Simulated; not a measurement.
H₂BO₂, charge +1, singlet, geometry from GFN2-xTB (a state made from the parent by changing its charge); B3LYP/pcseg-1.

Input for the program:
Input:
```yaml
crystal:
  periodic: [false, false, false]
  atoms:
    - {symbol: O, position_ang: [1.14874976, 0.11439315, -0.40506239]}
    - {symbol: B, position_ang: [0.00000000, 0.00000000, -0.00000000]}
    - {symbol: O, position_ang: [-1.14874976, -0.11439315, 0.40506239]}
    - {symbol: H, position_ang: [2.04754253, 0.12724680, -0.72918209]}
    - {symbol: H, position_ang: [-2.04754253, -0.12724680, 0.72918209]}
basis:
  gaussian:
    orbitals: pcseg-1.json
hamiltonian:
  xc: b3lyp
total_charge: 1
```
The basis file holds pcseg-1 in the JSON format of the Basis Set Exchange.

It wrote (shortened):

```
Functional definition: B3LYP
553 factors; their error is unknown
mean field evaluation 1: about -4777.8970 eV, gradient 1.0e2 eV
mean field evaluation 2: about -4757.1608 eV, gradient 1.5e2 eV
mean field evaluation 4: about -4795.8245 eV, gradient 2.6e0 eV
mean field evaluation 8: about -4795.8390 eV, gradient 1.5e-2 eV
mean field -4795.84338277 eV, -176.2439935772 hartree, gradient 4.9e-5 eV, S^2 0.000000; 0 other end points of the search recorded, 0 dependent functions left out
reference -4795.84353515 eV, -176.2439991771 hartree; 11, 11 occupied and 41, 41 virtual orbitals, 553 factors
Total energy: -4795.84353515 eV, -176.2439991771 hartree
```
